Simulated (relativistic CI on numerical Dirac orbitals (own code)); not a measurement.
## Forbidden transitions in Lr⁸⁹⁺

Method of calculation: Dirac-Coulomb-Breit CI, separate exchange-only KLI orbitals for each configuration, QED by a radiative potential, unscaled Slater integrals (own radial code, finite nucleus).

Configurations in the expansion (outside the closed core [Ne]): 3s2 3p2, 3s2 3p 3d, 3s 3p3, 3s2 3d2, 3p4, 3s 3p2 3d, 3p2 3d2, 3s 3p 3d2, 3p3 3d, 3s2 3d 4s, 3s2 3d 4p, 3s2 3p 4s, 3s 3p 3d 4s, 3s2 3p 4p, 3p3 4s, 3s 3p 3d 4p, 3s2 3p 4d, 3s2 3p 4f, 3p3 4p, 3s 3p2 4s, 3p2 3d 4s, 3s 3p2 4p, 3p2 3d 4p, 3s 3p2 4d, 3s 3p2 4f, 3s2 4s2, 3s2 3p 5s, 3s2 4s 4p, 3s2 3p 5p, 3s2 3p 5d, 3s2 4p2, 3s2 3p 5f, 3s2 3p 5g, 3s 3p 4s2, 3s 3p 4s 4p, 3s 3p2 5s. Levels of other configurations are missing.

```
λ vac (nm)                 Lower                 Upper  Type   A (s⁻¹)  E lower (eV)  E upper (eV)
   0.42354      3s2 3p2 3P_0 [1]   3s 3p2 3d 3D_2 [13]    E2  4.11e+10          0.00       2927.30
   0.48249    3s 3p2 3d 3D_2 [9]     3p2 3d2 3P_0 [83]    E2  3.42e+10       2519.74       5089.43
   0.48808    3s 3p2 3d 3D_1 [8]     3p2 3d2 3F_2 [78]    E2  1.01e+10       2507.44       5047.67
   0.49046    3s 3p2 3d 3D_2 [9]     3p2 3d2 3F_2 [78]    E2  2.18e+10       2519.74       5047.67
   0.49205      3s2 3p2 3P_0 [1]    3s 3p2 3d 3D_2 [9]    E2  1.13e+10          0.00       2519.74
   0.49379   3s2 3p 3d 3F°_2 [6]  3s 3p 3d2 3G°_3 [51]    E2  1.49e+10       2201.34       4712.23
   0.49647      3s2 3p2 1D_2 [3]   3s 3p2 3d 3G_4 [30]    E2  8.86e+09       1880.09       4377.41
   0.64394      3s2 3p2 3P_1 [2]     3s2 3p2 1S_0 [15]    M1  5.74e+10       1867.65       3793.04
   0.64813      3s2 3p2 1D_2 [3]     3s2 3p2 1S_0 [15]    E2  8.60e+09       1880.09       3793.04
   0.65454      3s2 3p2 3P_1 [2]     3s2 3p2 3P_2 [14]    M1  2.76e+10       1867.65       3761.85
   0.65887      3s2 3p2 1D_2 [3]     3s2 3p2 3P_2 [14]    E2  5.66e+09       1880.09       3761.85
   0.65887      3s2 3p2 1D_2 [3]     3s2 3p2 3P_2 [14]    M1  2.76e+10       1880.09       3761.85
   0.65946      3s2 3p2 3P_0 [1]      3s2 3p2 1D_2 [3]    E2  3.21e+09          0.00       1880.09
   0.66385      3s2 3p2 3P_0 [1]      3s2 3p2 3P_1 [2]    M1  3.62e+10          0.00       1867.65
   0.66696  3s2 3p 3d 3P°_2 [10]  3s2 3p 3d 3F°_4 [39]    E2  2.39e+09       2604.62       4463.56
   0.66846  3s2 3p 3d 3F°_3 [11]  3s2 3p 3d 3F°_4 [39]    E2  1.29e+09       2608.78       4463.56
   0.66846  3s2 3p 3d 3F°_3 [11]  3s2 3p 3d 3F°_4 [39]    M1  2.75e+10       2608.78       4463.56
   0.67385   3s 3p2 3d 3D_3 [12]   3s 3p2 3d 3G_5 [56]    E2  3.03e+09       2903.99       4743.94
   0.67738    3s 3p2 3d 3D_1 [8]   3s 3p2 3d 5D_0 [27]    M1  2.97e+10       2507.44       4337.81
   0.68691   3s 3p2 3d 3D_3 [12]   3s 3p2 3d 5D_4 [49]    M1  2.88e+10       2903.99       4708.94
```

Terms are leading LS components. Brackets give the number of a level in order of energy, since labels repeat. The list gives strong lines, with weight on those to low levels, among the lowest 400 of 1108 levels, so that lines to higher ones, which can be the strongest, are missing. Levels whose partners in the same complex of configurations lie outside the list can be far off, and so can their lines. Rates are taken at the computed energies, electric ones in the length gauge.

At this charge energies of transitions that change n are usually good to better than 1 %, and those within a shell (Δn = 0) to a few per cent.

LS names give the leading component of a level, which can be under half, so a name can repeat, a term be missing and a line seem to break the LS rules.

The run behind this took 3.1 s of wall time on one thread (processor not recorded).
